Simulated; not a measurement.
Saddle point of CH$_{10}$FNSi, singlet (CH₆Si ([CH3][SiH3]) + NH₃ + HF → CH₅FSi ([CH3][SiH2][F]) + NH₃ + H₂; bonds formed: Si1–F7, H2–H8, H6–N9; bonds broken: Si1–H2, H6–F7, H8–N9), PBE0-D4/def2-TZVP structure:

Si1  (-1.041, 0.281, -0.651)
H2  (-0.464, -1.172, -0.085)
H3  (-1.563, -0.650, -1.741)
H4  (-2.314, 1.064, -0.507)
C5  (0.352, 1.143, -1.571)
H6  (0.471, -0.151, 2.003)
F7  (-0.623, 0.815, 0.970)
H8  (0.190, -1.260, 0.811)
N9  (0.794, -1.113, 1.832)
H10  (1.131, 0.429, -1.853)
H11  (-0.038, 1.571, -2.498)
H12  (0.807, 1.943, -0.984)
H13  (1.799, -1.153, 1.707)
H14  (0.499, -1.747, 2.566)
(Å)

Energies are electronic, without zero-point energy. Barriers and step energies count from the start structure reached by relaxing down the imaginary mode; all methods use the PBE0-D4 structures, on which another method's saddle can fall below an end. Program: an electronic-structure code. Basis: def2-TZVPP, with def2-QZVPP for the basis limit. Cores are frozen in the correlated methods. B3LYP uses VWN-RPA correlation. Extrapolation: Hartree–Fock as exp(−7.88 √X), correlation as X^−2.97.

```csv
method,barrier (kcal/mol),step energy (kcal/mol)
SPW92,15.12,-8.36
PBE-D4,23.47,-12.31
BLYP-D4,26.25,-15.69
r2SCAN-D4,23.33,-16.00
B97M-V,23.46,-17.40
PBE0-D4,?,-12.95
B3LYP-D4,28.13,-15.81
r2SCAN0-D4,26.01,-15.67
BHLYP-D4,31.00,-16.98
CAM-B3LYP-D4,?,-15.75
wB97X-V,28.99,-15.97
wB97M-V,27.89,-16.69
B2PLYP,?,-16.18
PBE-QIDH,28.78,-14.63
RPA on PBE,31.88,-16.57
HF,41.76,-19.70
MP2,30.45,-16.88
CCSD,32.98,-16.40
CCSD(T),31.24,-16.09
```

Task: Fill in the withheld barriers. (Judge from chemistry; the value comes from the calculation.)

Result: By the calculation: B2PLYP 29.82; CAM-B3LYP-D4 28.28; PBE0-D4 26.32 kcal/mol. Each is the energy of the saddle less that of the start structure, by the same method.

For comparison, the barrier by CCSD(T) at an estimated basis limit (MP2 extrapolated from triple and quadruple zeta, plus CCSD(T) − MP2 in triple zeta) is 30.28 kcal/mol.

No T1 diagnostic of these runs exceeds 0.011.

Labels in which every atom is bracketed show which atoms are joined, not bond orders.

For scale, one of the runs: CCSD(T)/def2-TZVPP, 275 basis functions, launched by `dft run in.yaml --threads 8 --pin off --events-out ev --progress --plain --max-ram 19148MiB`. Time: 110 s of wall clock on 8 CPU threads of an Arm Neoverse V2; the host was shared. Peak host memory: 7.7 GiB.
